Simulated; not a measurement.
All-electron atom: Md XX in [Hg] 5f2 (the NIST ground configuration).

Calculated with a radial shooting solver on a logarithmic mesh with Libxc functionals: Dirac Kohn-Sham, BLYP, spin-unpolarised, spherical densities, finite nucleus; open shells fill j = l - 1/2 first; Fermi nuclear charge, rms radius 5.89 fm (estimated from 0.836 A^(1/3) + 0.57 fm).

Energy parts (hartree):
total: -35697.1488
kinetic: 46315.8176
electron-nucleus: -93275.0118
Hartree: 11818.1543
exchange-correlation: -556.1089

Orbitals (lengths in bohr, moments of r in powers of bohr; r(90%) holds 90 % of the orbital's charge):
orbital  occ.  eigenvalue (hartree)      <r>  r(90%)       <r^4>      <r^2>  small-component weight
1s1/2       2             -5372.768  0.01181  0.0221   1.173e-07  0.0001990                1.59e-01
2s1/2       2             -1053.576  0.04866  0.0777  0.00001510   0.002882                3.82e-02
2p1/2       2             -1021.516  0.03877  0.0666   8.324e-06   0.001934                3.85e-02
2p3/2       4             -795.1714  0.05031  0.0819  0.00001881   0.003089                3.12e-02
3s1/2       2             -285.2097   0.1273   0.189   0.0005362    0.01874                1.33e-02
3p1/2       2             -270.1455   0.1188   0.181   0.0004447    0.01662                1.33e-02
3p3/2       4             -216.7176   0.1394   0.209   0.0008020    0.02263                1.11e-02
3d3/2       4             -192.9966   0.1195   0.186   0.0004949    0.01677                1.10e-02
3d5/2       6             -182.8140   0.1254   0.194   0.0005814    0.01834                1.05e-02
4s1/2       2             -87.64708   0.2742   0.393     0.01035    0.08506                5.02e-03
4p1/2       2             -80.58477   0.2708   0.393     0.01024    0.08366                4.93e-03
4p3/2       4             -65.95414   0.3097   0.447     0.01719     0.1089                4.09e-03
4d3/2       4             -54.80941   0.3028   0.447     0.01701     0.1056                3.87e-03
4d5/2       6             -52.22098   0.3138   0.463     0.01945     0.1132                3.68e-03
4f5/2       6             -37.56701   0.2953   0.453     0.01755     0.1011                3.34e-03
4f7/2       8             -36.83935   0.3005   0.460     0.01868     0.1046                3.26e-03
5s1/2       2             -31.58674   0.5483   0.770      0.1557     0.3359                1.82e-03
5p1/2       2             -28.59642   0.5614   0.794      0.1745     0.3534                1.72e-03
5p3/2       4             -24.55661   0.6332   0.893      0.2795     0.4487                1.43e-03
5d3/2       4             -20.06366   0.6721   0.961      0.3692     0.5091                1.25e-03
5d5/2       6             -19.41498   0.6927   0.989      0.4148     0.5402                1.19e-03
5f5/2       2             -14.07759   0.7789    1.14      0.7112     0.6905                9.10e-04
5f7/2       0             -13.93252   0.7886    1.15      0.7448     0.7074                8.92e-04
6s1/2       2             -14.96678    1.019    1.41       1.767      1.150                7.06e-04

The highest occupied level is 5f5/2 at -383.07 eV. For comparison, the ionisation energy in NIST's Atomic Spectra Database is 412 eV (theoretical). In exact Kohn-Sham theory the highest level is minus the ionisation energy, but local and semilocal functionals leave it too shallow, through self-interaction and a potential that decays too fast; potentials with the right tail come closer. The density falls to 0.001 e/bohr^3 at r = 1.98 bohr.

Beside tabulated values, note that spin-unpolarised runs miss the spin-polarisation part of the exchange energy of open shells.

Cost: the run behind this took 0.17 s of wall time on one thread (processor not recorded).
